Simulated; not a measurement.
Results of a calculation; reference values are marked as such.
Problem. These are the eigenvalues of the occupied orbitals of an atom or ion with whole-number occupations (hartree). Level of theory: Dirac Kohn-Sham, exchange-only PBE, spin-unpolarised, spherical densities, finite nucleus; Fermi nuclear charge, rms radius of each element as measured or else 0.836 A^(1/3) + 0.57 fm (a radial shooting solver on a logarithmic mesh with Libxc functionals).

orbital  eigenvalue
1s1/2     -5056.815
2s1/2     -1041.861
2p1/2     -1011.250
2p3/2     -817.7144
3s1/2     -334.8943
3p1/2     -320.8547
3p3/2     -274.8138
3d3/2     -252.9179
3d5/2     -243.9114
4s1/2     -146.2487
4p1/2     -139.8460
4p3/2     -125.3849
4d3/2     -115.4934
4d5/2     -112.6904
4f5/2     -100.8151

Which element is it, and in what charge state? The configuration may be excited. Open shells, if any, fill j = l - 1/2 first.

Solution. Z = 98, californium, charge +51: Cf51+ in [Kr] 4d10 4f1. The list shows which subshells hold electrons but not how many an open one holds; the 1s level, -5056.8 hartree, gives Z - s = 100.6 by -(Z - s)^2/2, which with screening and relativity narrows Z to a few neighbours, and the depths of the outer levels then fix element, charge and occupations together.

The run behind this took 0.12 s on one thread (processor not recorded).
